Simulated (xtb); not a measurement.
xtb input (GFN2-xTB):

```bash
xtb mol.xyz --gfn 2 --ohess tight --chrg 1 --uhf 1
```
mol.xyz:
```
2

Ge     0.80033040    -0.02994569     0.01754630
O     -0.82523294     0.01863728     0.03196456
```

Output:

```
           -------------------------------------------------
          |                Calculation Setup                |
           -------------------------------------------------

           -------------------------------------------------
          |                 G F N 2 - x T B                 |
           -------------------------------------------------

        Reference                      10.1021/acs.jctc.8b01176
      * Hamiltonian:
        H0-scaling (s, p, d)           1.850000    2.230000    2.230000
        zeta-weighting                 0.500000
      * Dispersion:
        s8                             2.700000
        a1                             0.520000
        a2                             5.000000
        s9                             5.000000
      * Repulsion:
        kExp                           1.500000    1.000000
        rExp                           1.000000
      * Coulomb:
        alpha                          2.000000
        third order                    shell-resolved
        anisotropic                    true
        a3                             3.000000
        a5                             4.000000
        cn-shift                       1.200000
        cn-exp                         4.000000
        max-rad                        5.000000

          ...................................................
          :                      SETUP                      :
          :.................................................:
          :  # basis functions                  14          :
          :  # atomic orbitals                  13          :
          :  # shells                            5          :
          :  # electrons                         9          :
          :  max. iterations                   250          :
          :  Hamiltonian                  GFN2-xTB          :
          :  restarted?                      false          :
          :  GBSA solvation                  false          :
          :  PC potential                    false          :
          :  electronic temp.          300.0000000     K    :
          :  accuracy                    1.0000000          :
          :  -> integral cutoff          0.2500000E+02      :
          :  -> integral neglect         0.1000000E-07      :
          :  -> SCF convergence          0.1000000E-05 Eh   :
          :  -> wf. convergence          0.1000000E-03 e    :
          :  Broyden damping             0.4000000          :
          :  net charge                          1          :
          :  unpaired electrons                  1          :
          ...................................................

 iter      E             dE          RMSdq      gap      omega  full diag
   1     -3.7658635 -0.376586E+01  0.498E+01    2.29       0.0  T
   2     -4.2173789 -0.451515E+00  0.252E+01    7.68       1.0  T
   3     -5.4252638 -0.120788E+01  0.225E+01    5.19       1.0  T
   4     -5.2714210  0.153843E+00  0.257E+01    6.87       1.0  T
   5     -5.4278982 -0.156477E+00  0.347E+00    5.60       1.0  T
   6     -5.4241367  0.376147E-02  0.278E+00    5.77       1.0  T
[...]
Topologies differ in total number of bonds
Writing topology from bond orders to xtbtopo.mol

molecular dipole:
                 x           y           z       tot (Debye)
 q only:        1.064      -0.043       0.037
   full:        2.259      -0.079       0.027       5.745
molecular quadrupole (traceless):
                xx          xy          yy          xz          yz          zz
 q only:        2.262      -0.120      -1.130       0.044      -0.002      -1.132
  q+dip:        5.856      -0.301      -2.923       0.080      -0.003      -2.933
   full:        2.442      -0.148      -1.219       0.125      -0.004      -1.224
Molecule has the following symmetry elements: (Cinf) (sigma)
It seems to be the Cinfv point group

           -------------------------------------------------
          |                Geometry Summary                 |
           -------------------------------------------------

      molecular mass/u    :       88.6269551
   center of mass at/Å    :        0.5020022      -0.0210322       0.0201907
  moments of inertia/u·Å² :       -0.2235437E-14   0.3403146E+02   0.3403146E+02
rotational constants/cm⁻¹ :       -0.7541091E+16   0.4953544E+00   0.4953544E+00

 * 1 selected distances

     #   Z          #   Z                                           value/Å
     0   0          0   0                                         0.0000000 (max)

 * 0 distinct bonds (by element types)

   Z      Z             #   av. dist./Å        max./Å        min./Å

           -------------------------------------------------
          |               Frequency Printout                |
           -------------------------------------------------
 vibrational frequencies (cm⁻¹)
eigval :        0.00     0.00     0.00     0.00     0.00   797.38
 reduced masses (amu)
   1: 62.40   2: 62.40   3: 62.40   4: 26.22   5: 26.22   6: 26.22
 IR intensities (km·mol⁻¹)
   1: 11.00   2: 11.00   3: 11.00   4: 13.78   5: 13.78   6: 20.41
 Raman intensities (Ä⁴*amu⁻¹)
   1:  0.00   2:  0.00   3:  0.00   4:  0.00   5:  0.00   6:  0.00
 output can be read by thermo (or use thermo option).
 writing <g98.out> molden fake output.
 recommended (thermochemical) frequency scaling factor: 1.0
           -------------------------------------------------
          |             Thermodynamic Functions             |
           -------------------------------------------------

cin symmetry found (for desy threshold:  0.10E+00) used in thermo

          ...................................................
          :                      SETUP                      :
          :.................................................:
          :  # frequencies                           1      :
          :  # imaginary freq.                       0      :
          :  linear?                              true      :
          :  only rotor calc.                    false      :
          :  symmetry                              cin      :
          :  rotational number                       1      :
          :  scaling factor                  1.0000000      :
          :  rotor cutoff                   50.0000000 cm⁻¹ :
          :  imag. cutoff                  -20.0000000 cm⁻¹ :
          :.................................................:

    mode    ω/cm⁻¹     T·S(HO)/kcal·mol⁻¹    T·S(FR)/kcal·mol⁻¹   T·S(vib)
   ------------------------------------------------------------------------
   ------------------------------------------------------------------------

   temp. (K)  partition function   enthalpy   heat capacity  entropy
                                   cal/mol     cal/K/mol   cal/K/mol   J/K/mol
 298.15  VIB   1.02                   49.676      0.655      0.209
         ROT   418.                  592.502      1.987     13.983
         INT   427.                  642.178      2.642     14.192
         TR   0.807E+27             1481.254      4.968     39.340
         TOT                        2123.4316     7.6105    53.5327   223.9806

       T/K    H(0)-H(T)+PV         H(T)/Eh          T*S/Eh         G(T)/Eh
   ------------------------------------------------------------------------
    298.15    0.338390E-02    0.520047E-02    0.254351E-01   -0.202346E-01
   ------------------------------------------------------------------------

         :::::::::::::::::::::::::::::::::::::::::::::::::::::
         ::                  THERMODYNAMIC                  ::
         :::::::::::::::::::::::::::::::::::::::::::::::::::::
         :: total free energy          -5.437036127739 Eh   ::
         ::.................................................::
         :: total energy               -5.416801512438 Eh   ::
         :: zero point energy           0.001816570773 Eh   ::
         :: G(RRHO) w/o ZPVE           -0.022051186074 Eh   ::
Note: The following floating-point exceptions are signalling: IEEE_DENORMAL
normal termination of xtb
         :: G(RRHO) contrib.           -0.020234615300 Eh   ::
         :::::::::::::::::::::::::::::::::::::::::::::::::::::

optimized geometry written to: xtbopt.xyz

           -------------------------------------------------
          | TOTAL ENERGY               -5.416801512438 Eh   |
          | TOTAL ENTHALPY             -5.411601038082 Eh   |
          | TOTAL FREE ENERGY          -5.437036127739 Eh   |
          | GRADIENT NORM               0.000242208387 Eh/α |
          | HOMO-LUMO GAP               5.487291408331 eV   |
           -------------------------------------------------

------------------------------------------------------------------------
------------------------------------------------------------------------
 total:
 SCF:
 ANC optimizer:
 analytical hessian:
```
